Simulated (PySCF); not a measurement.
Gas-phase reaction: 4 InCH₃ + 3 C₂H₄ ⇌ 4 InH₃ + 2 C₅H₆ (cyclopentadiene)

Computed with PySCF (xtb for GFN2) and rigid-rotor harmonic-oscillator thermochemistry at 1 bar. † marks an energy on the PBE0/def2-TZVP geometry and frequencies; other levels use their own. MP2 and CCSD(T) freeze the core. All species are closed-shell singlets. B3LYP is the form with VWN-RPA correlation. In: scalar-relativistic def2 core potential, no spin-orbit coupling. InCH₃, InH₃: computed as isolated molecules; such fragments, hydroxides, amides, oligomers or adducts are transient or little studied in the gas. MP2 isn't extrapolated to the basis-set limit; its ΔH°(298 K) is 175.3 kJ in def2-SVP and 288.2 kJ in def2-TZVPP. CCSD(T) isn't extrapolated to the basis-set limit. The harmonic model lacks anharmonicity and excited electronic states, which grow with temperature; levels with a mode under 35 cm⁻¹ are left out. Warning, point group unlike the PBE0 one: C₅H₆ (cyclopentadiene) (GFN2-xTB).

```tsv
level	ΔE electronic, kJ	ΔH°(298 K), kJ	ΔS°(298 K), J/K	ΔG°(1800 K), kJ
B3LYP/def2-TZVP†	444	345	-231	697
BLYP/def2-TZVP†	489	390	-231	743
CCSD(T)/def2-SVP†	325	226	-231	579
GFN2-xTB	264	153	-229	487
HF/def2-TZVP†	376	278	-231	630
M06-2X/def2-TZVP†	409	310	-231	663
MP2/def2-SVP†	274	175	-231	528
PBE/def2-TZVP†	375	276	-231	628
PBE0/def2-TZVP	338	240	-231	592
r2SCAN/def2-TZVP†	325	226	-231	579
LDA/def2-TZVP†	205	106	-231	458
```
ΔH° is lowest at LDA/def2-TZVP† and highest at BLYP/def2-TZVP†. No reference value is set beside these.
